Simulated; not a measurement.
Molecule: CH₃Be (charge 0, doublet). SMILES: [Be][CH3]
Geometry: optimised at B3LYP-D3(BJ)/def2-TZVP.

Wanted: atomisation energy, in kcal/mol. Terms: non-relativistic; UHF or UKS for open shells; atomisation electronic, to ground-state atoms; LANL2DZ all-electron up to Ne; no dispersion term unless named; spin-orbit terms left out. First-principles rows: single points at B3LYP-D3(BJ) geometries. The spin state of an ion or metal species was assumed, not searched.

```json
[
 {"species": "[Be][CH3] (CH3Be)", "coefficient": "-1", "E at B3LYP/LANL2DZ, Eh": "-54.59280", "E at wB97M-V/def2-TZVPD, Eh": "-54.56132"},
 {"species": "Be atom", "coefficient": "+1", "E at B3LYP/LANL2DZ, Eh": "-14.67023", "E at wB97M-V/def2-TZVPD, Eh": "-14.66104"},
 {"species": "C atom", "coefficient": "+1", "E at B3LYP/LANL2DZ, Eh": "-37.85342", "E at wB97M-V/def2-TZVPD, Eh": "-37.84643"},
 {"species": "H atom", "coefficient": "+3", "E at B3LYP/LANL2DZ, Eh": "-0.49891", "E at wB97M-V/def2-TZVPD, Eh": "-0.49411"}
]
```

 1 Eh = 627.5095 kcal/mol.

Task: Compute it at each level from the table.

Result: 
- B3LYP/LANL2DZ: the sum of coefficient times E is 0.57242 Eh, or 359.20 kcal/mol. Result: 359.2 kcal/mol.
- wB97M-V/def2-TZVPD: the sum of coefficient times E is 0.57152 Eh, or 358.63 kcal/mol. Result: 358.6 kcal/mol.
